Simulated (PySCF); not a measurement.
C₆ coefficients of unlike pairs at UHF

Calculated with PySCF 2.14 from the dipole response of each species, C₆(A,B) = (3/π) ∫ α_A(iu) α_B(iu) du, in atomic units, from isotropic polarisabilities. For ions this is the dispersion term alone; charge-induced terms of lower order in 1/R come first.

```json
{"species": "Zr³⁺", "configuration": "[Kr] 4d1 (2D)", "basis": "aug-cc-pwCVDZ-PP with ECP28MDF (6s6p5d3f)", "relativity": "core potential", "α (bohr³)": "5.408", "C₆ (like pair)": "22.16"}
{"species": "Al", "configuration": "[Ne] 3s2 3p1 (2P)", "basis": "aug-cc-pV(5+d)Z (8s7p6d4f3g2h)", "relativity": "none", "α (bohr³)": "61.23", "C₆ (like pair)": "554.1"}
{"species": "S³⁺", "configuration": "[Ne] 3s2 3p1 (2P)", "basis": "aug-cc-pV(5+d)Z (8s7p6d4f3g2h)", "relativity": "none", "α (bohr³)": "5.585", "C₆ (like pair)": "15.11"}
{"species": "Rn⁺", "configuration": "[Xe] 4f14 5d10 6s2 6p5 (2P)", "basis": "aug-cc-pV5Z-PP with ECP60MDF (8s8p6d4f3g2h)", "relativity": "core potential", "α (bohr³)": "21.62", "C₆ (like pair)": "218.1"}
```

(1) Estimate C₆ for Rn⁺ with S³⁺.

No spin-orbit coupling is included.

The other pairs:

```
     pair     C₆
  S³⁺, Al  78.92
  Rn⁺, Al  301.1
 Al, Zr³⁺  83.24
S³⁺, Zr³⁺  17.73
Rn⁺, Zr³⁺  67.57
```

Results:

(1) The integral gives 57.37. The combination rule 2 C_A C_B / (C_A α_B/α_A + C_B α_A/α_B) gives 57.40 and the geometric mean 57.41.
